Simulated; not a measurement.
The numbers below are computed, except where a source is named.
Neutral palladium, 46 electrons, occupied as [Kr] 4d10.

Level of theory: non-relativistic Kohn-Sham, LDA (Slater exchange, Perdew-Wang correlation), spin-polarised, spherical densities, point nucleus; relativity is left out, which matters for an element this heavy (a radial shooting solver on a logarithmic mesh with Libxc functionals).

Energy parts (eV):
| part | energy |
|---|---|
| total | -134297.697 |
| kinetic | 134212.864 |
| electron-nucleus | -320083.540 |
| Hartree | 55283.339 |
| exchange-correlation | -3710.360 |

Orbitals (lengths in bohr, moments of r in powers of bohr):
| orbital | occ. | eigenvalue (eV) | <r> | <r^4> |
|---|---|---|---|---|
| 1s | 2 | -23405.47 | 0.03313 | 5.460e-06 |
| 2s | 2 | -3349.863 | 0.1439 | 0.001008 |
| 2p | 6 | -3113.212 | 0.1230 | 0.0006668 |
| 3s | 2 | -600.3076 | 0.3926 | 0.04745 |
| 3p | 6 | -505.6093 | 0.3847 | 0.04741 |
| 3d | 10 | -330.1341 | 0.3576 | 0.04363 |
| 4s | 2 | -78.6164 | 0.9769 | 1.789 |
| 4p | 6 | -49.3925 | 1.057 | 2.669 |
| 4d | 10 | -4.3733 | 1.574 | 26.30 |

The highest occupied level is 4d at -4.373 eV. The density falls to 0.001 e/bohr^3 at r = 4.05 bohr. Virial ratio -V/T = 2.00063. Summed over all electrons, <r^2> = 44.72 bohr^2, which gives a Langevin (diamagnetic) susceptibility term of -35.4 x 10^-6 cm^3/mol. The electron density at the nucleus is 6.802e+04 e/bohr^3.

Timing: the run behind this took 0.31 s (wall time) on one thread (processor not recorded).
